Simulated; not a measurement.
All-electron atom: Cm2+ in [Xe] 4f14 5d10 5f8 6s1 6p6 7s1 (not the ground configuration). Method: Dirac Kohn-Sham, PBE, spin-unpolarised, spherical densities, finite nucleus; open shells are shared between the two j in proportion to 2j + 1; Fermi nuclear charge, rms radius 5.8153 fm; computed with a radial shooting solver on a logarithmic mesh with Libxc functionals.

Unscreened Slater integrals over Kohn-Sham orbitals (eV). Large and small components are both included.

| integral | value |
|---|---|
| F0(7s1/2,7s1/2) | 7.4723 |
| F0(7s1/2,5f7/2) | 9.3461 |
| G3(7s1/2,5f7/2) | 0.64955 |
| F0(7s1/2,5f5/2) | 9.3736 |
| G3(7s1/2,5f5/2) | 0.61320 |
| F0(7s1/2,6p3/2) | 8.9747 |
| G1(7s1/2,6p3/2) | 1.1829 |
| F0(5f7/2,5f7/2) | 20.019 |
| F2(5f7/2,5f7/2) | 9.8409 |
| F4(5f7/2,5f7/2) | 6.3839 |
| F6(5f7/2,5f7/2) | 4.6712 |
| F0(5f7/2,5f5/2) | 20.298 |
| F2(5f7/2,5f5/2) | 9.9872 |
| F4(5f7/2,5f5/2) | 6.4832 |
| G2(5f7/2,5f5/2) | 9.9738 |
| G4(5f7/2,5f5/2) | 6.4762 |
| G6(5f7/2,5f5/2) | 4.7408 |
| F0(5f7/2,6p3/2) | 15.916 |
| F2(5f7/2,6p3/2) | 7.0084 |
| G2(5f7/2,6p3/2) | 4.6345 |
| G4(5f7/2,6p3/2) | 3.4114 |
| F0(5f5/2,5f5/2) | 20.588 |
| F2(5f5/2,5f5/2) | 10.147 |
| F4(5f5/2,5f5/2) | 6.5935 |
| F0(5f5/2,6p3/2) | 16.041 |
| F2(5f5/2,6p3/2) | 6.9542 |
| G2(5f5/2,6p3/2) | 4.4567 |
| G4(5f5/2,6p3/2) | 3.3023 |
| F0(6p3/2,6p3/2) | 14.117 |
| F2(6p3/2,6p3/2) | 7.7295 |

Run time: the calculation behind this took 0.21 s on one thread (processor not recorded).
